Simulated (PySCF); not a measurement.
**CmMg at ROHF-SCS-MP2**

Computed with ROHF-SCS-MP2; PySCF, spin-free X2C with a Gaussian nucleus, basis sets Cm ANO-RCC-VDZP, Mg ANO-RCC-VDZP.

```json
{"state": "nonet, about 7.0 electrons in the 5f shell (Mulliken)", "bond length": "4.017 Å", "harmonic wavenumber": "47.6 cm⁻¹", "force constant": "0.0292 mdyn/Å", "rotational constant Be": "0.04778 cm⁻¹", "anharmonicity ωexe": "0.603 cm⁻¹", "vibration–rotation constant αe": "0.000882 cm⁻¹"}
```

Correlated steps freeze 35 core orbitals. These are scalar-relativistic numbers at best; spin–orbit coupling would shift them, the dissociation energy most. The state is the lowest single determinant that the PBE0 search found; with open d or f shells the true ground state can be another one.
